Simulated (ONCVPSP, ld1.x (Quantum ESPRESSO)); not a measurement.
## Hardness and transferability of assorted potentials

Generated with ld1.x 7.5 (TM, RRKJ, ultrasoft, PAW), atompaw 4.2 or ONCVPSP 4.0.1. The cutoff is in Ry: for ld1.x and atompaw files where the sum of valence levels is converged to 10 mRy in a Bessel basis, for ONCV files where the hardest occupied wave has 1 mHa per electron of residual kinetic energy. The error is the largest all-electron minus pseudo excitation energy over each file’s own test configurations (ionisations up to +4, promotions, holes and added fractions of an electron), all of which were solved. The labels leave out finer settings (local radius, basis sizes, second energies), which also bear on the numbers. Spin-polarised tests are not counted. The rows are a selection from randomly drawn settings: files with unsolved tests, undetermined cutoffs or missed reference levels are left out.

A true bound ghost makes a file unfit for plane-wave use even where its test errors are small: the radial tests pick states by their node count and pass the ghost by.

```csv
element,potential,cutoff (Ry),largest error (meV),bound ghosts
Li,"ONCV, PBE, scalar-relativistic, rc 1.25/1.15 (sp), local p, core correction no, reference 1s2 2s0.75, qcut 12.3/8.6, projectors 2/0",85,+846,none
B,"ONCV, PBEsol, scalar-relativistic, rc 1.25/1.35/1.10 (spd), local smoothed, core correction yes, reference 2s1, qcut 5.2/6.6/8.3, projectors 1/2/1",25,+99,none
Fe,"ONCV, PBEsol, scalar-relativistic, rc 2.60/3.05/1.45 (spd), local smoothed, core correction yes, reference 3d6 4s1 4p1, qcut 3.2/2.8/9, projectors 2/2/3",77,-22,none
Ru,"ONCV, LDA (Perdew-Zunger), scalar-relativistic, rc 1.50/1.05/1.80 (spd), local smoothed, core correction no, reference 4s2 4p6 4d7, qcut 9.9/7.2/8.2, projectors 2/2/2",197,-61,none
Sb,"ONCV, LDA (Perdew-Wang 92), scalar-relativistic, rc 1.50/1.55/1.15/1.50 (spdf), local smoothed, core correction no, reference 4s2 4p6 4d10 5s2 5p3, qcut 10.1/7.8/11.1/6.9, projectors 2/3/3/2",93,-103,none
Yb,"TM, LDA (PZ), scalar-relativistic, rc 2.50/3.90/1.90 (spd), local s, core correction yes, reference 5d1 6s2 6p0",18,-95,none
Au,"ONCV, Wu-Cohen, scalar-relativistic, rc 1.40/1.50/1.80/1.95 (spdf), local smoothed, core correction no, reference 5s2 5p6 5d10 6s1, qcut 10.1/8.7/10.4/6.6, projectors 2/1/2/2",70,-33,none
Po,"ONCV, PBEsol, non-relativistic, rc 2.20/2.25 (sp), local smoothed, core correction yes, reference 6s2 6p4, qcut 2.4/4, projectors 2/2",42,-901,none
```

Problem. Fill in the row for Ga: ONCV, PBEsol, scalar-relativistic, rc 1.85/2.05/0.80 (spd), local smoothed, core correction no, reference 3d10 4s2 4p0.5, qcut 3.2/4.1/16.6, projectors 3/2/1.

Solution. cutoff 252 Ry, largest error +72 meV, bound ghosts: s, p.

Run times: 9 timed runs behind this took 2 to 7.6 s of wall time each (median 4.3 s), on one thread (processor not recorded).
